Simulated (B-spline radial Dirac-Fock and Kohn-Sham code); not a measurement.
Level of theory: multi-electron Dirac-Fock with separately optimised hole states, Breit and Lamb-shift corrections added in first order; a radial finite-basis atomic code. Free atoms and ions in their tabulated ground configurations, energies from the vacuum level.

Q: Order these levels by binding energy, lowest first.
A. Hf⁷⁺ 4f
B. Au³⁺ 5p3/2
C. Tc⁷⁺ 4s
D. Rn³⁺ 5p3/2
E. Bh⁷⁺ 6p3/2
F. Nd⁶⁺ 5s

A: B (103.1 eV), F (120.3 eV), E (127.7 eV), A (131.1 eV), D (168.7 eV), C (187.5 eV).

Values without a named source are computed, but for edge energies of neutral atoms, which are taken from tables.
